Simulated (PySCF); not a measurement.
Geometry (Å), X unknown:
```json
{"atom": "X1", "x": "-0.05", "y": "0.06", "z": "-0.71"}
{"atom": "B2", "x": "-1.15", "y": "-0.94", "z": "1.20"}
{"atom": "N3", "x": "0.18", "y": "-1.51", "z": "1.04"}
{"atom": "B4", "x": "1.41", "y": "-0.75", "z": "1.04"}
{"atom": "N5", "x": "1.24", "y": "0.69", "z": "1.16"}
{"atom": "B6", "x": "-0.02", "y": "1.37", "z": "1.33"}
{"atom": "N7", "x": "-1.19", "y": "0.50", "z": "1.32"}
{"atom": "H8", "x": "-2.14", "y": "-1.62", "z": "1.25"}
{"atom": "H9", "x": "0.25", "y": "-2.51", "z": "0.90"}
{"atom": "H10", "x": "2.49", "y": "-1.27", "z": "0.97"}
{"atom": "H11", "x": "2.08", "y": "1.26", "z": "1.10"}
{"atom": "H12", "x": "-0.10", "y": "2.56", "z": "1.49"}
{"atom": "H13", "x": "-2.10", "y": "0.94", "z": "1.37"}
{"atom": "C14", "x": "1.27", "y": "-0.51", "z": "-2.03"}
{"atom": "O15", "x": "2.05", "y": "-0.85", "z": "-2.81"}
{"atom": "C16", "x": "-0.25", "y": "1.72", "z": "-1.73"}
{"atom": "O17", "x": "-0.38", "y": "2.70", "z": "-2.33"}
{"atom": "C18", "x": "-1.42", "y": "-0.70", "z": "-1.89"}
{"atom": "O19", "x": "-2.22", "y": "-1.15", "z": "-2.58"}
```

Total charge 0, multiplicity 1, PBE0-D3(BJ)/def2-SVP geometry.

GIAO shieldings of the other atoms, PBE0, x2c-TZVPall-2c with free s on X and pcSseg-1 elsewhere, two-component X2C with screened spin–orbit coupling, gas phase (PySCF).

```tsv
atoms	spin-free (ppm)	with spin–orbit (ppm)
O15/O17/O19	-87.2	-85.6
N3/N5/N7	168.4	171.4
C14/C16/C18	-44.7	-39.3
B2/B4/B6	89.0	88.7
H8/H10/H12	27.12	27.20
H9/H11/H13	27.03	26.93
```

The difference holds spin–orbit coupling.

Task: What is X, and roughly what is its own shielding with spin–orbit coupling?

Result: X is molybdenum (Mo); σ = 1352 ppm at X1. The compound is Mo(borazine)(CO)3 (SMILES [O+]#[C-]->[Mo]12345(<-[C-]#[O+])(<-[C-]#[O+])<-[BH]6[NH]->1[BH]->2[NH]->3[BH]->4[NH]->56).

Time and hardware: of two timed runs behind this (inputs of 19 atoms), the shorter took 1.9 min of wall time and the longer 7.2 min, on one thread of AMD EPYC 9R45. The hosts were shared, so the times are rough.
